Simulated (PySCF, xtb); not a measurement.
One start, two levels: B4Si2, start arrangement: chair, atoms in the order Si-B-B-B-Si-B.

```xyz
6

Si     0.0054     1.4816    -0.9550
B     -1.5692     0.6914    -0.4085
B     -1.2838    -0.1738     1.1954
B     -0.0054    -1.4816     0.9550
Si     1.5692    -0.6914     0.4085
B      1.2838     0.1738    -1.1954
```
Charge 0, spin multiplicity 1.

With GFN2-xTB in xtb 6.7.1 the first stationary point (minimum) lies 60.3 kcal/mol below the start; the atoms rearrange to a network that is planar, 8 bonds (2 B with 2 neighbours, 2 B with 3 neighbours, 2 Si with 3 neighbours); point group C2v.

Task: What does PBE0-D3(BJ)/def2-SVP, restricted, density fitting as run in PySCF give from the same start?

Result: A different structure: the first stationary point (minimum) lies 144.4 kcal/mol below the start; the atoms rearrange to a network that is planar, 9 bonds (3 B with 3 neighbours, 1 B with 5 neighbours, 2 Si with 2 neighbours); point group C2v.
Bond lengths (Å): Si1–B2 1.952, Si1–B6 2.081, B2–B3 1.567, B2–B6 1.732, B3–B4 1.567, B3–B6 1.714, B4–Si5 1.952, B4–B6 1.732, Si5–B6 2.081; angles (°): B2–Si1–B6 50.7, Si1–B2–B3 130.8, Si1–B2–B6 68.5, B3–B2–B6 62.4, B2–B3–B4 127.1, B2–B3–B6 63.5, B4–B3–B6 63.5, B3–B4–Si5 130.8, B3–B4–B6 62.4, Si5–B4–B6 68.5, B4–Si5–B6 50.7, Si1–B6–B2 60.8, Si1–B6–B3 114.9, Si1–B6–B4 169.0 (the first ones only). The multiplicity was held at 1; other spin states were not compared, and one may lie lower.
PBE0-D3(BJ): Another start of this set ends 0.42 kcal/mol lower at this level (planar, 9 bonds (2 B with 3 neighbours, 2 B with 4 neighbours, 2 Si with 2 neighbours); C2h). Bonds are judged by distance (1.2 times the sum of covalent radii, 1.32 for bridging hydrogen, 1.5 where pieces are held stiffly; atoms across a flat four-ring of two O, N, S or halogen bridges, and doubly bridged s-block atoms, are not joined).
